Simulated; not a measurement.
`CBBC` + NH₃ → `CBN` + `BC`  (cleavage of the B–B bond)

Isolated molecules relaxed with PBE0-D4/def2-TZVP; ΔE leaves out vibrations. CCSD(T)/CBS is the MP2 limit (def2-TZVPP, def2-QZVPP) plus CCSD(T) − MP2 in def2-TZVPP, frozen cores. This one scheme is used for every species. Functionals use def2-TZVPP. HSE06 is defined as in plane-wave codes. One conformer a species, not always the lowest.

`CBBC`:

```xyz
12

C     1.363   -0.962    1.064
B    -0.110   -0.458    0.914
B    -0.629    0.813   -0.002
C    -0.991    0.783   -1.523
H     2.142   -0.298    0.686
H     1.604   -1.263    2.088
H     1.412   -1.892    0.477
H    -0.952   -1.084    1.516
H    -0.718    1.887    0.546
H    -0.153    1.286   -2.031
H    -1.098   -0.204   -1.975
H    -1.870    1.391   -1.761
```

NH₃:

```xyz
4

N    -0.262    0.001   -0.105
H     0.277    0.793   -0.433
H    -0.261    0.040    0.907
H     0.246   -0.834   -0.370
```

`CBN`:

Cartesian coordinates in Å:
```
C -0.632 0.457 0.880
B 0.333 0.333 -0.349
N 0.615 -0.893 -0.944
H -1.465 1.129 0.644
H -0.114 0.921 1.727
H -1.052 -0.494 1.221
H 0.864 1.303 -0.821
H 1.230 -0.994 -1.733
H 0.221 -1.763 -0.625
```

`BC`:

Cartesian coordinates in Å:
```
B -0.121 0.725 0.482
C 0.086 -0.595 -0.300
H -1.216 1.190 0.627
H 0.816 1.345 0.902
H -0.769 -1.273 -0.303
H 0.202 -0.256 -1.346
H 1.002 -1.138 -0.062
```

(1) Is it downhill or uphill in electronic energy at CCSD(T)/CBS, and by how much? (Best estimate.)

(2) What do these levels give: r2SCAN-D4, ωB97X-V, ωB97M-V, PBE-QIDH, HSE06, CCSD/def2-SVP? (Estimate.)

Largest T1 diagnostic among the species: 0.011.

Results:

(1) The program gave: Downhill: ΔE = -36.0 kcal/mol.

(2) The program gave: r2SCAN-D4 -35.2, ωB97X-V -35.9, ωB97M-V -36.9, PBE-QIDH -36.7, HSE06 -35.2, CCSD/def2-SVP -40.8 kcal/mol.

From r2SCAN to r2SCAN0 (25 % exact exchange), in def2-TZVPP and without D4, ΔE moves by −0.8 kcal/mol. At CCSD(T), def2-SVP lies −5.0 kcal/mol from the extrapolated value and def2-TZVPP −0.7 kcal/mol. Leaving LDA and LC-ωPBE aside and taking each functional with its dispersion term where it has one, the values, not all of them listed here, spread over 3.9 kcal/mol, from CAM-B3LYP-D4 to revPBE-D4. LDA lies −2.1 kcal/mol from PBE without D4.

Wall times of runs on species here (4 to 12 atoms): CCSD(T)/def2-SVP single point (4 runs), 0.51 to 4.2 s each; LC-wPBE/def2-TZVPP single point (3 runs), 0.75 to 3.1 s each; B3LYP-D4/def2-TZVPP single point (4 runs), 0.83 to 5.5 s each; B97M-V/def2-TZVPP single point (4 runs), 1.2 to 11 s each; PBE0-D4/def2-TZVP relaxation (4 runs), 2.4 to 30 s each; PBE0-D4/def2-TZVP vibrational analysis (4 runs), 7.5 s to 2.8 min each. They ran on 2 threads of AMD EPYC 7R13 or Arm Neoverse V1 (where recorded). Some hosts were shared with other jobs. The program was a development build.
